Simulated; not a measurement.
Reaction (formal exchange of groups at a B–B bond): `ClB(Cl)B1CN1` + `[SiH3]Cl` → `Cl[SiH2]B1CN1` + `ClBCl`

Program: an electronic-structure code. Geometries: PBE0-D4/def2-TZVP. ΔE: electronic, gas phase. CCSD(T)/CBS adds triple-zeta CCSD(T) − MP2 to the extrapolated MP2 energy (def2 sets, frozen cores). This one scheme is used for every species. Functionals use def2-TZVPP. B3LYP here is the variant with VWN-RPA as its local correlation; programs differ in this. Each species was taken in one conformer, which may not be the lowest.

`ClB(Cl)B1CN1`:

Cartesian coordinates in Å:
```
Cl -2.767 -0.496 -1.215
B -1.076 -0.106 -1.415
Cl -0.433 0.018 -3.035
B -0.092 0.089 -0.097
C 0.885 -0.472 1.009
N 0.453 0.900 0.827
H 1.922 -0.703 0.768
H 0.495 -1.006 1.874
H 0.613 1.777 1.285
```

`[SiH3]Cl`:

Z-matrix (Å, degrees):
```
Si
Cl 1 2.054
H 1 1.481 2 108.5
H 1 1.481 2 108.5 3 -120.0
H 1 1.481 2 108.5 3 120.0
```

`Cl[SiH2]B1CN1`:

```xyz
10

Cl   -0.940    1.718    2.379
Si   -1.443    0.938    0.534
B     0.071   -0.163   -0.124
C     1.588   -0.439   -0.431
N     0.455   -1.323   -0.680
H    -1.705    2.078   -0.382
H    -2.702    0.171    0.712
H     2.273   -0.733    0.362
H     2.075   -0.007   -1.303
H     0.328   -2.240   -1.068
```

`ClBCl`:

Cartesian coordinates in Å:
```
Cl -1.627 0.379 0.080
B 0.037 -0.071 -0.105
Cl 1.219 0.405 1.071
H 0.371 -0.713 -1.046
```

| species | B3LYP-D4 energy (Eh) |
| --- | --- |
| `ClB(Cl)B1CN1` | -1064.95028 |
| `[SiH3]Cl` | -751.60267 |
| `Cl[SiH2]B1CN1` | -870.55371 |
| `ClBCl` | -945.99745 |

Task: Work out ΔE.

Result: ΔE = (-870.55371) + (-945.99745) − (-1064.95028) − (-751.60267) = 0.00179 Eh = +1.1 kcal/mol. CCSD(T)/CBS gives +0.3 kcal/mol.

Task: What do rigid-rotor, harmonic-oscillator terms from PBE0-D4/def2-TZVP frequencies (298.15 K, 1 bar) make of the CCSD(T)/CBS value? (Estimate.)

Result: the program gave: ΔZPE = +0.7 kcal/mol, ΔH = +0.9 kcal/mol, ΔS = 5 J/(mol·K), ΔG = +0.6 kcal/mol. Modes under 50 cm⁻¹ make the entropy rough.

Largest T1 diagnostic among the species: 0.014.

Leaving LDA and LC-ωPBE aside and taking each functional with its dispersion term where it has one, the values, not all of them listed here, spread over 1.0 kcal/mol, from ωB97X-V to B97M-V.

Wall-clock times of runs on species here (4 to 10 atoms): PBE0-D4/def2-TZVPP single point (4 runs), 1.1 to 3.8 s each; LC-wPBE/def2-TZVPP single point (3 runs), 1.2 to 2.9 s each; wB97X-V/def2-TZVPP single point (4 runs), 2.8 to 8.5 s each; B97M-V/def2-TZVPP single point (4 runs), 2.6 to 11 s each; CCSD(T)/def2-TZVPP single point (4 runs), 2.6 s to 2.6 min each; PBE0-D4/def2-TZVP vibrational analysis (4 runs), 13 s to 2.6 min each. They ran on 2 to 4 threads of AMD EPYC 7R13 or Arm Neoverse V1 (where recorded). Some hosts were shared, so the times are rough. The program was a development build.
